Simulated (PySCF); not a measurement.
C4H11B (SMILES CCB(C)C), singlet, geometry from GFN2-xTB.

Here is a job for PySCF.
```python
from pyscf import gto, scf, dft, solvent

mol = gto.M(
    atom='''
B     0.229846    0.258991    0.439586
C     0.116087   -1.078031    1.266453
H     0.606914   -1.901640    0.749876
H    -0.927133   -1.376273    1.366166
H     0.536474   -1.017398    2.267414
C     0.866058    1.539775    1.107928
H     1.901717    1.344890    1.385641
H     0.355724    1.788316    2.037717
H     0.857379    2.426077    0.477789
C    -0.287133    0.349405   -1.053583
C    -0.855222   -0.923340   -1.682296
H     0.526805    0.717094   -1.687149
H    -1.051358    1.132484   -1.104911
H    -1.705133   -1.288211   -1.110288
H    -0.101949   -1.707474   -1.708211
H    -1.187406   -0.739667   -2.702983
''',
    basis='6-31g',
    charge=0,
    spin=0,
    verbose=3,
)

mf = dft.RKS(mol)
mf.xc = 'b3lyp'
mf = mf.PCM()
mf.with_solvent.method = 'IEF-PCM'
mf.with_solvent.eps = 78.3553
mf.kernel()
```

Task: What does this run give for the number of basis functions, Mulliken (on the basis functions themselves) charges in atom order?

Result: 
```
Item                                                                                                                                                                                                                    Value
------------------------------------------------------------------  ---------------------------------------------------------------------------------------------------------------------------------------------------------
number of basis functions                                                                                                                                                                                                  67
Mulliken (on the basis functions themselves) charges in atom order  B1 0.61, C2 -0.63, H3 0.15, H4 0.15, H5 0.13, C6 -0.64, H7 0.15, H8 0.15, H9 0.13, C10 -0.43, C11 -0.42, H12 0.14, H13 0.14, H14 0.13, H15 0.13, H16 0.12
```
